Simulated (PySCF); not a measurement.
These are PySCF with r2SCAN-D4/def2-TZVP values and carry that method's errors. All species are isolated molecules in the gas phase. Excitations are Tamm–Dancoff values on a coarser integration grid. The basis has no diffuse functions, so Rydberg states are missing or too high.

Reference species (SMILES): `C=CC#[NH+]` (charge +1, multiplicity 1).

```yaml
T1 excitation (TDA): 3.49 eV
LUMO: -8.67 eV
```

Changed species: `[CH+](C)C#N` (not the most basic site) (proton added at C1; the reference has proton added at N4).

Q: What does the change do to the T1 excitation (TDA) and LUMO?

A: the T1 excitation (TDA) falls by 0.72 eV, to 2.77 eV; the LUMO decreases by 3.42 eV, to -12.09 eV.
